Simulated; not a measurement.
Input (HF/def2-TZVP):

Input:
```yaml
crystal:
  periodic: [false, false, false]
  atoms:
    - {symbol: K, position_ang: [-0.00000000, -0.00000000, -2.27610594]}
    - {symbol: I, position_ang: [0.00000000, 0.00000000, 0.81596251]}
basis:
  gaussian:
    orbitals: def2-TZVP
hamiltonian:
  xc: {name: HF}
relax: {f_tol: 0.003, max_steps: 100}
```

Output:

```
Functional definition: HF
integrals: 0.03 GiB planned
835 factors; integrals over basis functions are off by at most 2.4e-4 eV
mean field: 0.20 GiB planned
mean field evaluation 1: about -24378.2796 eV, gradient 1.2e1 eV
mean field evaluation 2: about -24378.2817 eV, gradient 1.2e1 eV
mean field evaluation 4: about -24378.9096 eV, gradient 7.1e-1 eV
mean field evaluation 8: about -24378.9132 eV, gradient 8.3e-4 eV
mean field -24378.91323226 eV, -895.9085366647 hartree, gradient 1.2e-5 eV, S^2 0.000000; 0 other end points of the search recorded, 0 dependent functions left out
the calculation of the forces begins
reference -24378.91323226 eV, -895.9085366647 hartree; 22, 22 occupied and 61, 61 virtual orbitals, 835 factors
relax step   1: F+E_penalty+E_count = -24378.91323226 eV  Δ(F+E_penalty+E_count) = +0.000e0 eV  max|allowed force component| = 2.240e-1 eV/Å  Δτ_max = 0.0000 Å  (33 SCF iters, accepted)
these checks for a lower state are left out or cut short: starts, cluster_reference, orbital_swaps, neighbouring_geometries, increment
integrals: 0.03 GiB planned
835 factors; integrals over basis functions are off by at most 2.4e-4 eV
mean field: 0.20 GiB planned
mean field evaluation 16: about -24378.9185 eV, gradient 1.0e-5 eV
mean field -24378.91847744 eV, -895.9087294216 hartree, gradient 1.3e-5 eV, S^2 0.000000; 0 other end points of the search recorded, 0 dependent functions left out
the calculation of the forces begins
reference -24378.91847744 eV, -895.9087294216 hartree; 22, 22 occupied and 61, 61 virtual orbitals, 835 factors
relax step   2: F+E_penalty+E_count = -24378.91847744 eV  Δ(F+E_penalty+E_count) = -5.245e-3 eV  max|allowed force component| = 9.812e-2 eV/Å  Δτ_max = 0.0164 Å  (27 SCF iters, accepted)
these checks for a lower state are left out or cut short: starts, cluster_reference, orbital_swaps, neighbouring_geometries, increment
integrals: 0.03 GiB planned
835 factors; integrals over basis functions are off by at most 2.4e-4 eV
mean field: 0.20 GiB planned
mean field -24378.91982355 eV, -895.9087788902 hartree, gradient 1.9e-5 eV, S^2 0.000000; 0 other end points of the search recorded, 0 dependent functions left out
the calculation of the forces begins
reference -24378.91982355 eV, -895.9087788902 hartree; 22, 22 occupied and 61, 61 virtual orbitals, 835 factors
relax step   3: F+E_penalty+E_count = -24378.91982355 eV  Δ(F+E_penalty+E_count) = -1.346e-3 eV  max|allowed force component| = 8.464e-3 eV/Å  Δτ_max = 0.0128 Å  (27 SCF iters, accepted)
these checks for a lower state are left out or cut short: starts, cluster_reference, orbital_swaps, neighbouring_geometries, increment
integrals: 0.03 GiB planned
835 factors; integrals over basis functions are off by at most 2.4e-4 eV
mean field: 0.20 GiB planned
mean field -24378.91983420 eV, -895.9087792816 hartree, gradient 6.3e-5 eV, S^2 0.000000; 0 other end points of the search recorded, 0 dependent functions left out
the calculation of the forces begins
reference -24378.91983420 eV, -895.9087792816 hartree; 22, 22 occupied and 61, 61 virtual orbitals, 835 factors
relax step   4: F+E_penalty+E_count = -24378.91983420 eV  Δ(F+E_penalty+E_count) = -1.065e-5 eV  max|allowed force component| = 6.249e-6 eV/Å  Δτ_max = 0.0013 Å  (22 SCF iters, accepted)
integrals: 0.03 GiB planned
835 factors; integrals over basis functions are off by at most 2.4e-4 eV
mean field: 0.20 GiB planned
mean field evaluation 32: about -24378.9198 eV, gradient 6.3e-5 eV
mean field -24378.91983420 eV, -895.9087792816 hartree, gradient 6.3e-5 eV, S^2 0.000000; 1 other end points of the search recorded, 0 dependent functions left out
the calculation of the forces begins
reference -24378.91983420 eV, -895.9087792816 hartree; 22, 22 occupied and 61, 61 virtual orbitals, 835 factors
Total energy: -24378.91983420 eV, -895.9087792816 hartree
Atom 0 at     0.000000     0.000000    -2.306523 Å, force     0.000000     0.000000    -0.000006 eV/Å
Atom 1 at    -0.000000    -0.000000     0.846380 Å, force    -0.000000    -0.000000     0.000006 eV/Å
Dipole moment:     0.000000    -0.000000    -2.508702 e Å
```
